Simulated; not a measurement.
Reactions of C$_{2}$H$_{6}$OSi$_{2}$ (`O=C=C([SiH3])[SiH3]`).

Gas-phase electronic energies from the program, PBE0-D4/def2-TZVP geometries. CCSD(T)/CBS is the MP2 limit (def2-TZVPP, def2-QZVPP) plus CCSD(T) − MP2 in def2-TZVPP, frozen cores. This one scheme is used for every species. DFT in def2-TZVPP. For Se outer-core shells are correlated without core-valence functions, which leaves a few kJ/mol of doubt a bond. Scalar relativity is left out up to krypton. Each species was taken in one conformer, which may not be the lowest.

| reaction | PBE-D4 (kcal/mol) |
| --- | --- |
| `O=C=C([SiH3])[SiH3]` + `NCN` → `NCN[SiH3]` + `O=C=C[SiH3]` | -0.7 |
| `O=C=C([SiH3])[SiH3]` + `C=C(N)S` → `C=C(N)S[SiH3]` + `O=C=C[SiH3]` | -6.5 |
| `O=C=C([SiH3])[SiH3]` + `OCF` → `FCO[SiH3]` + `O=C=C[SiH3]` | -7.8 |
| `O=C=C([SiH3])[SiH3]` + `COCS` → `COCS[SiH3]` + `O=C=C[SiH3]` | -5.4 |
| `O=C=C([SiH3])[SiH3]` + `O[SiH2]CCl` → `O[SiH]([SiH3])CCl` + `O=C=C[SiH3]` | 6.4 |
| `O=C=C([SiH3])[SiH3]` + `[SiH3]C=[Se]` → `[SiH3]C([SiH3])=[Se]` + `O=C=C[SiH3]` | 6.6 |

Q: Give the CCSD(T)/CBS values in the same order. (An estimate is asked.)

A: the program gave: -1.6, -5.7, -10.2, -4.6, 10.3, 7.6 kcal/mol.

Largest T1 diagnostic: 0.016, for `O=C=C[SiH3]`.

Wall-clock times of runs on species here: PBE0-D4/def2-TZVP vibrational analysis (9 runs), 24 s to 2.4 min each. They ran on 2 to 4 threads of various AMD EPYC, Arm Neoverse and Intel Xeon processors (where recorded), plus one NVIDIA H100 GPU for one of the runs. Some shared hosts and GPUs; development build.
